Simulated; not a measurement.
Consider the ligand exchange at the In–F bond: `C[O][In]([F])[F]` + NH₃ → `C[O][In]([NH2])[F]` + H–F.

Calculated with an electronic-structure code (gas phase, PBE0-D4/def2-TZVP geometries, no zero-point term in ΔE). CCSD(T)/CBS adds triple-zeta CCSD(T) − MP2 to the extrapolated MP2 energy (def2 sets, frozen cores). This one scheme is used for every species. Functionals use def2-TZVPP. Elements past krypton have def2 core potentials. For In outer-core shells are correlated without core-valence functions, which leaves a few kJ/mol of doubt a bond. Each species was taken in one conformer, which may not be the lowest.

`C[O][In]([F])[F]`:

Z-matrix (Å, degrees):
```
C
O 1 1.414
H 1 1.096 2 112.6
H 1 1.094 2 107.1 3 -118.6
H 1 1.096 2 112.6 3 122.7
In 2 1.954 1 121.6 3 -61.3
F 6 1.924 2 123.3 1 180.0
F 6 1.936 2 121.6 1 -0.0
```

NH₃:

Z-matrix (Å, degrees):
```
N
H 1 1.013
H 1 1.013 2 107.1
H 1 1.013 2 107.1 3 -114.5
```

`C[O][In]([NH2])[F]`:

Z-matrix (Å, degrees):
```
C
O 1 1.410
H 1 1.095 2 108.6
H 1 1.096 2 113.5 3 -120.2
H 1 1.097 2 110.7 3 118.4
In 2 1.961 1 121.6 3 140.9
F 6 1.956 2 110.9 1 -5.7
N 6 2.000 2 130.4 1 -177.2
H 8 1.012 6 113.5 2 -160.7
H 8 1.011 6 114.9 2 -34.5
```

H–F:

Cartesian coordinates in Å:
```
F 0.344 -0.172 0.252
H -0.344 0.172 -0.252
```

```csv
level,ΔE (kJ/mol),difference from CCSD(T)/CBS
BLYP-D4,41.0,14.7
r2SCANh-D4,36.4,10.1
r2SCAN0-D4,33.2,6.9
CAM-B3LYP-D4,37.1,10.8
ωB97M-V,34.6,8.3
B2PLYP,36.0,9.7
revPBE,42.3,16.0
RPA@PBE/def2-TZVPP,28.0,1.7
MP2/def2-SVP,45.3,19.0
CCSD(T)/def2-TZVPP,26.2,-0.1
CCSD(T)/CBS,26.3,0
```

Largest T1 diagnostic among the species: 0.017.

Leaving LDA and LC-ωPBE aside and taking each functional with its dispersion term where it has one, the values, not all of them listed here, spread over 19.7 kJ/mol, from PBE-QIDH to B97M-V. LDA lies −17.0 kJ/mol from PBE without D4. The D4 term adds −3.9 kJ/mol with B3LYP and −2.2 kJ/mol with PBE0; it sums over pairs of atoms, weighted by their polarisabilities, and B3LYP, whose exchange is more repulsive, gets the larger term.

B3LYP here is the variant with VWN-RPA as its local correlation; programs differ in this.

CCSD(T)/CBS has its own doubt, a few kJ/mol and more with outer-core shells, so smaller differences from it don't rank the levels.

Wall times of runs on species here (2 to 10 atoms): BLYP-D4/def2-TZVPP single point (4 runs), 0.15 to 3 s each on 2 to 4 threads; B3LYP-D4/def2-TZVPP single point (4 runs), 0.25 to 6.5 s each on 2 to 4 threads; B97M-V/def2-TZVPP single point (4 runs), 0.45 to 13 s each on 2 to 4 threads; PBE0-D4/def2-TZVP vibrational analysis (4 runs), 1.2 s to 2.9 min each on 2 to 4 threads, plus one NVIDIA H100 GPU for one of the runs. The processor was AMD EPYC 7R13 (where recorded). Some hosts and some GPUs were shared, so the times are rough. The program was a development build.
